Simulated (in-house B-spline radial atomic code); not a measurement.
## Ionising At5+ with different functionals

Computed with a B-spline radial code for spherical atoms: scalar-relativistic (spin-free X2C) Hamiltonian, Fermi nucleus of rms radius 5.53912 fm, spin-polarised at highest spin, spherical fractional occupations for the functionals, the average over the highest-spin determinants for Hartree-Fock. The ionisation energy is the difference of two self-consistent energies, [Xe] 4f14 5d10 6s2 → [Xe] 4f14 5d10 6s1, without Breit or QED terms; ε is the level of the shell that loses the electron (its least bound occupied spin orbital). There is no spin-orbit coupling in this Hamiltonian.

| method | rung | ΔSCF (eV) | -ε(6s) (eV) |
| --- | --- | --- | --- |
| Hartree-Fock | Hartree-Fock | 71.87 | 72.19 |
| HF fractional | Hartree-Fock | 71.87 | 72.19 |
| LDA VWN5 | LDA | 75.29 | 69.34 |
| LDA PW92 | LDA | 75.29 | 69.33 |
| LDA exchange-only | LDA | 73.63 | 67.80 |
| PBE | GGA | 74.70 | 68.78 |
| PBEsol | GGA | 74.73 | 68.88 |
| BLYP | GGA | 74.82 | 68.84 |
| RPBE | GGA | 74.50 | 68.59 |
| PW91 | GGA | 74.84 | 68.92 |
| BP86 | GGA | 74.82 | 68.98 |
| AM05 | GGA | 74.72 | 68.88 |
| OLYP | GGA | 74.46 | 68.59 |
| TPSS | meta-GGA | 74.28 | 68.52 |
| SCAN | meta-GGA | 74.33 | 69.08 |
| r2SCAN | meta-GGA | 74.19 | 68.86 |
| revTPSS | meta-GGA | 74.21 | 68.52 |
| PBE0 | global hybrid | 74.25 | 69.92 |
| B3LYP | global hybrid | 74.66 | 69.93 |
| TPSSh | global hybrid | 74.14 | 69.00 |
| M06-2X | global hybrid | 74.41 | 71.51 |
| BHandHLYP | global hybrid | 73.96 | 71.08 |
| r2SCAN0 | global hybrid | 73.97 | 70.06 |
| B97-1 | global hybrid | 74.43 | 69.68 |
| HSE06 | range-separated hybrid | 74.26 | 69.52 |
| wB97X | range-separated hybrid | 74.07 | 72.38 |
| CAM-B3LYP | range-separated hybrid | 74.59 | 71.63 |
| LC-wPBE | range-separated hybrid | 74.21 | 72.87 |

(1) Among the functionals, which spreads more, the ΔSCF values or the orbital energies?

(2) How do they compare with the NIST value?

Answers

(1) The orbital energies: ΔSCF values span about 1.66 eV and the orbital energies 5.07 eV.

(2) NIST lists 72 eV ± 2 (tabulated theory, ground level to ground level). Errors run from -0.13 to +3.29 eV; all lie within about twice that uncertainty, so the table can't rank the methods. Hartree-Fock also lacks correlation.

Time and hardware: 28 timed runs behind this needed 0.38 to 4.7 s of wall time each (median 0.68 s), on one thread (processor not recorded).
